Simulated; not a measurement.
All-electron atom: Pa18+ in [Xe] 4f14 5d5.

Method: scalar-relativistic Kohn-Sham, PBEsol, spin-polarised, spherical densities, finite nucleus; open shells are filled with parallel spins first (spin-orbit coupling, left out, can overturn this in heavy ions); Fermi nuclear charge, rms radius 5.6995 fm; computed with a radial shooting solver on a logarithmic mesh with Libxc functionals.

Energy parts (eV):
total: -736808.08
kinetic: 861954.56
electron-nucleus: -1834634.42
Hartree: 247909.45
exchange-correlation: -12037.67

Orbitals (lengths in bohr, moments of r in powers of bohr):
orbital  occ.  eigenvalue (eV)      <r^2>  <1/r>      <r>       <r^4>
1s up       1        -113220.9  0.0002703  120.2  0.01388   2.079e-07
1s down     1        -113220.9  0.0002703  120.2  0.01388   2.079e-07
2s up       1        -21383.17   0.004042  28.33  0.05828  0.00002862
2s down     1        -21381.96   0.004042  28.33  0.05828  0.00002861
2p up       3        -17906.96   0.003591  23.82  0.05413  0.00002573
2p down     3        -17905.91   0.003591  23.82  0.05413  0.00002573
3s up       1        -5648.048    0.02587  10.46   0.1503    0.001009
3s down     1        -5647.467    0.02587  10.46   0.1503    0.001009
3p up       3        -4679.556    0.02761  9.184   0.1542    0.001192
3p down     3        -4678.931    0.02761  9.184   0.1542    0.001192
3d up       5        -3822.541    0.02296  8.534   0.1402   0.0009185
3d down     5        -3821.596    0.02296  8.534   0.1402   0.0009184
4s up       1        -1692.424     0.1195  4.569   0.3254     0.02040
4s down     1        -1691.285     0.1194  4.568   0.3255     0.02038
4p up       3        -1374.808     0.1388  4.035   0.3497     0.02806
4p down     3        -1373.708     0.1387  4.035   0.3496     0.02799
4d up       5        -1049.773     0.1512  3.650   0.3626     0.03509
4d down     5        -1048.471     0.1509  3.651   0.3623     0.03490
4f up       7        -703.7230     0.1503  3.312   0.3585     0.03989
4f down     7        -702.2937     0.1495  3.316   0.3578     0.03933
5s up       1        -634.5078     0.4912  2.108   0.6641      0.3318
5s down     1        -628.6366     0.4879  2.120   0.6616      0.3279
5p up       3        -531.3716     0.5987  1.860   0.7324      0.4957
5p down     3        -524.6571     0.5961  1.869   0.7304      0.4930
5d up       5        -417.9349     0.7492  1.624   0.8170      0.7909
5d down     0        -410.8561     0.7500  1.627   0.8169      0.7964
6s up       0        -322.2887      1.592  1.147    1.198       3.376
6s down     0        -317.7515      1.612  1.135    1.207       3.456
6p up       0        -281.2640      1.927  1.032    1.317       4.951
6p down     0        -277.4798      1.951  1.022    1.326       5.065

The highest occupied level is 5d up at -417.93 eV. For comparison, the ionisation energy in NIST's Atomic Spectra Database is 423 eV (theoretical). In exact Kohn-Sham theory the highest level is minus the ionisation energy, but local and semilocal functionals leave it too shallow, through self-interaction and a potential that decays too fast; potentials with the right tail come closer. The density falls to 0.001 e/bohr^3 at r = 1.85 bohr. The spin density at the nucleus is -104.47 e/bohr^3 (1s -3.27, 2s -22.05, 3s 0.72, 4s 17.63, 5s -97.50). The electron density at the nucleus is 6.288e+06 e/bohr^3 (large components only).

The calculation behind this took 0.26 s on one thread (processor not recorded).
